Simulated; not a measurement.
Calculated with an electronic-structure code (gas phase, PBE0-D4/def2-TZVP geometries, no zero-point term in ΔE). CCSD(T)/CBS adds triple-zeta CCSD(T) − MP2 to the extrapolated MP2 energy (def2 sets, frozen cores). Double bonds are as drawn, so ΔE can hold a change between cis and trans. DFT in def2-TZVPP. Scalar relativity is left out up to krypton. Each species was taken in one conformer, which may not be the lowest.

Consider the formal exchange of groups at the Si–O bond: `[SiH3][O][Zn][Cl]` + `C/C(O)=C/Cl` → `O/C([SiH3])=C\Cl` + `C[O][Zn][Cl]`.

```tsv
level	ΔE (eV)	difference from CCSD(T)/CBS
PBE-D4	1.81	-0.25
r2SCAN-D4	1.99	-0.07
PBE	1.82	-0.24
PBE0	1.96	-0.10
MP2/def2-TZVPP	2.12	0.06
CCSD/def2-TZVPP	2.09	0.03
HF/def2-QZVPP	2.24	0.18
MP2/def2-QZVPP	2.14	0.08
HF/CBS(def2)	2.24	0.18
MP2/CBS(def2)	2.14	0.08
CCSD(T)/CBS	2.06	0
```

Largest T1 diagnostic among the species: 0.015.

From PBE to PBE0 (25 % exact exchange), in def2-TZVPP and without D4, ΔE moves by +0.14 eV. In def2-TZVPP, CCSD(T) changes the Hartree–Fock value by −0.18 eV (the triples alone add −0.04 eV) and MP2 changes it by −0.10 eV.

CCSD(T)/CBS has its own doubt, a few kJ/mol, so smaller differences from it don't rank the levels.

Wall-clock times of runs on species here (7 to 10 atoms): PBE-D4/def2-TZVPP single point (4 runs), 1.4 to 2.2 s each; PBE0-D4/def2-TZVP vibrational analysis (3 runs), 68 to 89 s each. They ran on 4 threads of various AMD EPYC, Arm Neoverse and Intel Xeon processors. The hosts were shared, and the program was a development build.
